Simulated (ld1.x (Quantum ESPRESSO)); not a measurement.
# Plane-wave convergence, RRKJ potential for La (Z = 57)

La (Z = 57), norm-conserving RRKJ (Kleinman–Bylander form), made with ld1.x (Quantum ESPRESSO) 7.5 (PBE, scalar-relativistic). Core [Kr] 4d10, reference 4f0 5s2 5p6 5d1 6s1.5 6p0 (charge +0.5). Waves: 5s (bound): rc 2.25 bohr; 5p (bound): rc 2.35 bohr; 5d (bound): rc 4.00 bohr; 4f (bound, empty): rc 1.40 bohr. Local part: all-electron potential smoothed inside 3.70 bohr (lloc = -2). Core correction: a·sin(br)/r model core inside 0.70 bohr.

Occupied shells without a wave of their own: 6s. They enter only through the test configuration that unscreens the potential, and ld1.x also counts them in the model core charge.

The pseudo-atom Hamiltonian at the reference potential is diagonalised in spherical Bessel functions j_l(qr) that vanish at 20 bohr, with q² up to the cutoff. All-electron valence levels (Ry): 5s -3.0649, 6s -0.4369, 5p -1.8501, 6p -0.2427, 5d -0.4184, 4f -0.5234.

Task: How do the lowest levels (Ry) of each channel move with the cutoff, and are there ghosts?

Result:

```json
{"cutoff (Ry)": "8", "s #1": "-2.8384", "s #2": "-0.3750", "s #3": "-0.0782", "p #1": "-1.8186", "p #2": "-0.2240", "p #3": "-0.0333", "d #1": "-0.4160", "f #1": "0.0070", "Σ f·Δε (mRy)": "654.3"}
{"cutoff (Ry)": "10", "s #1": "-2.9194", "s #2": "-0.3776", "s #3": "-0.0787", "p #1": "-1.8206", "p #2": "-0.2241", "p #3": "-0.0333", "d #1": "-0.4183", "f #1": "0.0070", "Σ f·Δε (mRy)": "473.9"}
{"cutoff (Ry)": "12", "s #1": "-2.9888", "s #2": "-0.3795", "s #3": "-0.0791", "p #1": "-1.8230", "p #2": "-0.2242", "p #3": "-0.0334", "d #1": "-0.4184", "f #1": "0.0070", "Σ f·Δε (mRy)": "318.0"}
{"cutoff (Ry)": "15", "s #1": "-3.0335", "s #2": "-0.3805", "s #3": "-0.0793", "p #1": "-1.8350", "p #2": "-0.2246", "p #3": "-0.0335", "d #1": "-0.4184", "f #1": "0.0070", "Σ f·Δε (mRy)": "155.1"}
{"cutoff (Ry)": "18", "s #1": "-3.0602", "s #2": "-0.3811", "s #3": "-0.0795", "p #1": "-1.8428", "p #2": "-0.2249", "p #3": "-0.0336", "d #1": "-0.4184", "f #1": "0.0070", "Σ f·Δε (mRy)": "53.5"}
{"cutoff (Ry)": "21", "s #1": "-3.0640", "s #2": "-0.3812", "s #3": "-0.0795", "p #1": "-1.8476", "p #2": "-0.2251", "p #3": "-0.0336", "d #1": "-0.4184", "f #1": "0.0070", "Σ f·Δε (mRy)": "17.2"}
{"cutoff (Ry)": "25", "s #1": "-3.0646", "s #2": "-0.3812", "s #3": "-0.0795", "p #1": "-1.8498", "p #2": "-0.2252", "p #3": "-0.0337", "d #1": "-0.4184", "f #1": "0.0070", "Σ f·Δε (mRy)": "2.6"}
{"cutoff (Ry)": "30", "s #1": "-3.0646", "s #2": "-0.3812", "s #3": "-0.0795", "p #1": "-1.8500", "p #2": "-0.2252", "p #3": "-0.0337", "d #1": "-0.4184", "f #1": "0.0070", "Σ f·Δε (mRy)": "1.5"}
{"cutoff (Ry)": "35", "s #1": "-3.0648", "s #2": "-0.3812", "s #3": "-0.0795", "p #1": "-1.8501", "p #2": "-0.2252", "p #3": "-0.0337", "d #1": "-0.4184", "f #1": "0.0069", "Σ f·Δε (mRy)": "0.8"}
{"cutoff (Ry)": "40", "s #1": "-3.0649", "s #2": "-0.3813", "s #3": "-0.0795", "p #1": "-1.8501", "p #2": "-0.2252", "p #3": "-0.0337", "d #1": "-0.4184", "f #1": "0.0069", "Σ f·Δε (mRy)": "0.3"}
{"cutoff (Ry)": "45", "s #1": "-3.0649", "s #2": "-0.3813", "s #3": "-0.0795", "p #1": "-1.8501", "p #2": "-0.2252", "p #3": "-0.0337", "d #1": "-0.4184", "f #1": "0.0068", "Σ f·Δε (mRy)": "0.2"}
{"cutoff (Ry)": "400", "s #1": "-3.0650", "s #2": "-0.3813", "s #3": "-0.0795", "p #1": "-1.8501", "p #2": "-0.2252", "p #3": "-0.0337", "d #1": "-0.4184", "f #1": "-0.5235", "Σ f·Δε (mRy)": "0.0"}
```

Result: no extra level below or beside the all-electron valence levels (s, p, d, f tested); 10 mRy is reached at 25 Ry and 1 mRy at 35 Ry.

The cutoffs count occupied waves only; the empty 4f level needs 100 Ry at the loose tolerance. The potential misses its own reference levels by up to 0.8 eV. ld1.x takes every shell without a wave as core, so the model core holds the 6s electrons as well and exchange and correlation see them twice. This cancels in the reference configuration, but the file is broken for other ones, and its errors say nothing about a proper core correction. 1 of 7 tests not solved or not reliable.

The calculation behind this took 2.8 s (wall time) on one thread (processor not recorded).
